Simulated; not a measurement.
Born–Oppenheimer molecular dynamics of AlH$_{7}$O$_{4}$ (12 atoms, charge 0, multiplicity 1). It starts at the highest image of a converged band, a first-order saddle point between two minima.

All numbers below come from RKS PBE0-D4/def2-SVP.

```json
{
 "ensemble": "NVE (velocity Verlet)",
 "time step": "0.5 fs",
 "steps asked": "200",
 "starting velocities drawn for": "100 K",
 "seed": "11094"
}
```

Frames 2.5 fs apart, positions in Å, forces in eV/Å.

Velocities at 20.0 fs (Å/ps):

```
Al 0.46 2.05 2.86
H 0.58 -9.28 -24.94
O 0.89 -1.42 1.06
O 3.80 1.78 -1.49
H 12.12 -9.71 1.54
O -2.49 0.39 0.59
H -13.22 -41.96 -29.34
O -3.04 0.15 -0.69
H 10.19 -0.68 -11.96
H -5.41 0.37 -6.22
H -2.06 -5.62 -1.49
H -1.19 -2.49 4.30
```

```xyz
12
Properties=species:S:1:pos:R:3:forces:R:3 time_fs=20.0 energy_less_start_eV=-0.137 T=206
Al -0.033 -0.354 -0.033 0.78 1.31 0.71
H 0.895 -0.764 -1.655 -0.32 -0.63 -0.69
O 0.467 -1.562 1.079 -0.27 -0.41 -0.25
O -1.571 -0.106 -0.864 0.51 -0.32 0.11
H -0.436 1.943 1.050 0.08 -0.40 -0.06
O -0.898 1.089 1.074 -0.12 0.35 0.28
H 1.301 -0.123 -1.288 0.32 -0.24 -0.33
O 1.457 0.794 -0.193 -1.20 0.32 0.15
H 0.143 -2.460 1.195 0.01 0.34 -0.05
H -1.775 -0.581 -1.665 -0.18 -0.12 -0.33
H -1.655 1.156 0.456 -0.03 -0.03 0.05
H 2.211 0.554 0.338 0.42 -0.18 0.39
12
Properties=species:S:1:pos:R:3:forces:R:3 time_fs=22.5 energy_less_start_eV=-0.295 T=328
Al -0.031 -0.347 -0.025 1.03 1.51 0.88
H 0.884 -0.811 -1.740 -0.46 -0.84 -0.71
O 0.469 -1.566 1.081 -0.07 0.36 -0.47
O -1.561 -0.103 -0.869 0.30 -0.81 -0.72
H -0.402 1.911 1.050 0.17 0.07 -0.18
O -0.905 1.091 1.076 -0.28 -0.31 0.40
H 1.280 -0.230 -1.370 0.47 0.11 -0.21
O 1.448 0.795 -0.194 -0.54 -0.26 0.67
H 0.166 -2.460 1.165 -0.25 -0.43 0.07
H -1.791 -0.578 -1.681 0.06 0.32 0.47
H -1.659 1.143 0.454 0.06 0.17 0.04
H 2.212 0.545 0.354 -0.49 0.10 -0.24
12
Properties=species:S:1:pos:R:3:forces:R:3 time_fs=25.0 energy_less_start_eV=-0.493 T=481
Al -0.027 -0.337 -0.015 1.01 1.45 0.80
H 0.850 -0.901 -1.863 0.17 0.07 0.03
O 0.470 -1.569 1.081 -0.24 -0.12 -0.46
O -1.549 -0.102 -0.875 0.45 -0.53 -0.25
H -0.360 1.881 1.041 0.01 0.08 -0.25
O -0.912 1.091 1.079 -0.07 -0.40 0.56
H 1.284 -0.335 -1.467 -0.15 -0.49 -0.58
O 1.436 0.795 -0.193 -0.79 -0.52 0.34
H 0.177 -2.478 1.138 -0.08 0.07 0.02
H -1.806 -0.561 -1.677 -0.03 0.04 0.03
H -1.661 1.140 0.453 0.05 0.29 -0.06
H 2.190 0.541 0.360 -0.32 0.05 -0.18
12
Properties=species:S:1:pos:R:3:forces:R:3 time_fs=27.5 energy_less_start_eV=-0.653 T=606
Al -0.020 -0.324 -0.004 0.81 1.29 0.70
H 0.823 -0.992 -1.987 0.28 0.18 0.17
O 0.470 -1.572 1.079 -0.37 -0.51 -0.47
O -1.536 -0.103 -0.882 0.69 -0.20 0.30
H -0.319 1.854 1.017 -0.31 -0.22 -0.21
O -0.920 1.090 1.085 0.27 -0.01 0.56
H 1.281 -0.466 -1.596 -0.26 -0.44 -0.51
O 1.421 0.793 -0.190 -1.58 -0.36 -0.35
H 0.182 -2.493 1.113 0.04 0.49 0.01
H -1.823 -0.541 -1.671 -0.17 -0.28 -0.50
H -1.660 1.154 0.450 0.08 0.27 -0.08
H 2.153 0.538 0.359 0.51 -0.20 0.36
12
Properties=species:S:1:pos:R:3:forces:R:3 time_fs=30.0 energy_less_start_eV=-0.786 T=708
Al -0.012 -0.307 0.010 0.42 0.85 0.61
H 0.807 -1.079 -2.106 -0.61 -0.71 -0.50
O 0.470 -1.577 1.076 -0.14 0.32 -0.53
O -1.520 -0.105 -0.889 0.39 -0.56 -0.46
H -0.293 1.817 0.981 -0.13 0.00 -0.10
O -0.927 1.089 1.093 0.08 0.03 0.40
H 1.269 -0.618 -1.751 0.64 0.56 0.31
O 1.400 0.789 -0.189 -0.77 -0.46 0.02
H 0.188 -2.485 1.089 -0.20 -0.28 0.04
H -1.848 -0.534 -1.687 0.22 0.13 0.31
H -1.653 1.183 0.442 0.15 0.09 0.02
H 2.138 0.526 0.373 -0.06 0.02 -0.13
12
Properties=species:S:1:pos:R:3:forces:R:3 time_fs=32.5 energy_less_start_eV=-0.863 T=767
Al -0.003 -0.290 0.024 -0.28 0.13 0.42
H 0.765 -1.197 -2.247 0.15 0.07 0.10
O 0.468 -1.581 1.071 -0.12 0.34 -0.50
O -1.503 -0.110 -0.897 0.41 -0.44 -0.36
H -0.275 1.779 0.940 0.11 0.23 0.08
O -0.933 1.088 1.102 0.00 0.17 0.27
H 1.284 -0.746 -1.895 -0.12 -0.11 -0.16
O 1.377 0.784 -0.188 0.10 -0.31 0.23
H 0.184 -2.489 1.066 -0.18 -0.22 0.03
H -1.861 -0.522 -1.690 0.30 0.09 0.30
H -1.639 1.217 0.435 0.03 -0.14 0.05
H 2.121 0.515 0.381 -0.41 0.19 -0.46
12
Properties=species:S:1:pos:R:3:forces:R:3 time_fs=35.0 energy_less_start_eV=-0.850 T=758
Al 0.006 -0.271 0.040 -1.14 -0.65 0.26
H 0.730 -1.314 -2.384 0.61 0.44 0.38
O 0.467 -1.584 1.064 -0.29 -0.33 -0.45
O -1.484 -0.115 -0.906 0.86 0.07 0.57
H -0.253 1.753 0.903 -0.11 0.01 0.34
O -0.940 1.087 1.112 0.43 0.67 0.08
H 1.295 -0.878 -2.047 -0.57 -0.43 -0.38
O 1.354 0.778 -0.186 -0.09 0.38 -0.42
H 0.170 -2.502 1.046 0.04 0.52 0.02
H -1.858 -0.507 -1.680 -0.04 -0.35 -0.53
H -1.623 1.243 0.431 -0.17 -0.29 0.02
H 2.086 0.513 0.365 0.46 -0.03 0.10
12
Properties=species:S:1:pos:R:3:forces:R:3 time_fs=37.5 energy_less_start_eV=-0.820 T=735
Al 0.012 -0.255 0.056 -1.89 -1.44 0.21
H 0.721 -1.412 -2.505 -0.67 -0.46 -0.33
O 0.464 -1.587 1.055 -0.09 0.20 -0.40
O -1.462 -0.121 -0.913 0.57 -0.10 0.10
H -0.236 1.729 0.886 -0.19 0.04 0.46
O -0.944 1.089 1.123 0.50 0.81 -0.08
H 1.282 -1.030 -2.216 0.71 0.49 0.34
O 1.330 0.773 -0.185 0.63 0.87 -0.46
H 0.156 -2.491 1.027 -0.12 0.01 0.02
H -1.854 -0.508 -1.693 0.25 -0.10 -0.01
H -1.615 1.252 0.428 -0.17 -0.34 0.09
H 2.074 0.510 0.353 0.47 0.02 0.06
12
Properties=species:S:1:pos:R:3:forces:R:3 time_fs=40.0 energy_less_start_eV=-0.798 T=717
Al 0.014 -0.241 0.073 -2.35 -2.03 0.16
H 0.684 -1.528 -2.638 0.08 0.04 0.05
O 0.461 -1.591 1.045 0.09 0.56 -0.30
O -1.438 -0.127 -0.920 0.22 -0.23 -0.30
H -0.229 1.709 0.896 0.02 0.42 0.32
O -0.948 1.094 1.133 0.13 0.44 -0.01
H 1.299 -1.161 -2.372 -0.05 -0.02 -0.03
O 1.310 0.772 -0.186 2.03 1.06 0.02
H 0.135 -2.480 1.009 -0.26 -0.40 0.01
H -1.835 -0.517 -1.708 0.48 0.12 0.43
H -1.618 1.241 0.431 -0.06 -0.27 0.13
H 2.085 0.511 0.341 -0.33 0.30 -0.50
12
Properties=species:S:1:pos:R:3:forces:R:3 time_fs=42.5 energy_less_start_eV=-0.804 T=723
Al 0.011 -0.232 0.090 -2.37 -2.13 0.07
H 0.651 -1.644 -2.769 0.76 0.41 0.29
O 0.458 -1.592 1.034 -0.16 -0.36 -0.18
O -1.412 -0.134 -0.928 0.46 0.22 0.52
H -0.223 1.712 0.925 -0.13 0.45 0.16
O -0.950 1.101 1.144 0.14 0.20 0.19
H 1.314 -1.291 -2.528 -0.75 -0.38 -0.27
O 1.296 0.774 -0.187 1.79 1.40 -0.31
H 0.101 -2.485 0.992 0.05 0.38 0.05
H -1.791 -0.521 -1.704 0.05 -0.28 -0.38
H -1.624 1.215 0.442 -0.01 -0.05 0.02
H 2.084 0.526 0.304 0.15 0.14 -0.18
12
Properties=species:S:1:pos:R:3:forces:R:3 time_fs=45.0 energy_less_start_eV=-0.854 T=761
Al 0.002 -0.227 0.107 -1.76 -1.74 0.00
H 0.651 -1.742 -2.887 -0.73 -0.34 -0.20
O 0.455 -1.594 1.022 -0.10 -0.45 -0.02
O -1.386 -0.140 -0.934 0.12 0.19 0.33
H -0.226 1.741 0.963 -0.49 0.16 0.04
O -0.952 1.109 1.155 0.35 0.18 0.29
H 1.297 -1.438 -2.696 0.73 0.36 0.23
O 1.289 0.782 -0.190 1.02 1.45 -0.57
H 0.068 -2.472 0.978 0.03 0.25 0.07
H -1.741 -0.540 -1.717 0.08 -0.21 -0.26
H -1.631 1.185 0.453 0.04 0.18 -0.06
H 2.093 0.550 0.256 0.71 -0.05 0.16
12
Properties=species:S:1:pos:R:3:forces:R:3 time_fs=47.5 energy_less_start_eV=-0.915 T=808
Al -0.010 -0.227 0.124 -0.68 -1.04 -0.06
H 0.621 -1.852 -3.012 -0.01 0.00 0.01
O 0.451 -1.598 1.010 0.21 0.01 0.17
O -1.359 -0.145 -0.940 -0.59 -0.19 -0.59
H -0.255 1.781 1.004 -0.36 0.16 -0.11
O -0.953 1.117 1.167 0.01 -0.07 0.27
H 1.310 -1.571 -2.856 0.00 0.02 0.02
O 1.286 0.795 -0.194 1.48 0.88 -0.01
H 0.035 -2.448 0.968 -0.26 -0.46 0.06
H -1.686 -0.569 -1.742 0.37 0.21 0.51
H -1.636 1.166 0.463 0.12 0.32 0.02
H 2.135 0.573 0.213 -0.30 0.14 -0.29
```

Of the whole run (100 fs, mean temperature of the second half 675 K): The conserved energy stayed within 0.053 meV per atom of its start (net change -0.014 meV per atom), so the integration is sound. The system heated up, since it started high on the potential surface and ran downhill. A run of 0.1 ps of so small a system gives no equilibrium averages. The orbitals stay closed-shell, which can raise the energy where a bond breaks towards radicals; this wasn't checked here.

Time of the run: 8.9 min on 2 threads of Arm Neoverse V1, on a shared host, peak memory 0.24 GiB.
